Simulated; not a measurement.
Values are calculated unless marked as measured or tabulated.
Spin polarisation of the 7s1 shell in the nobelium ion No+. Start: [Rn] 5f14 7s(up 0.5, down 0.5); electrons of 7s are moved from spin down to spin up, other shells keep equal spins. Code: a radial shooting solver on a logarithmic mesh with Libxc functionals. Model: non-relativistic Kohn-Sham, PBE, spin-polarised, spherical densities, point nucleus.

moment (Bohr magnetons)  E - E(0) (eV)  e(7s up) (eV)  e(7s down) (eV)  5f down minus up (eV)  6p down minus up (eV)
0                                0.000         -7.970           -7.970                  0.000                 0.000
0.25                            -0.010         -8.051           -7.890                  0.007                  0.029
0.5                             -0.040         -8.129           -7.812                  0.013                  0.057
0.75                            -0.089         -8.201           -7.726                  0.020                  0.087

At moment 0.75 the spin-polarisation energy is -0.089 eV and the 7s exchange splitting 0.475 eV, that is 0.634 eV per Bohr magneton; E = -I m^2/4 would give I = 0.635 eV.

Cost: 5 timed runs behind this needed 0.27 to 0.28 s of wall time each (median 0.28 s), on one thread (processor not recorded).
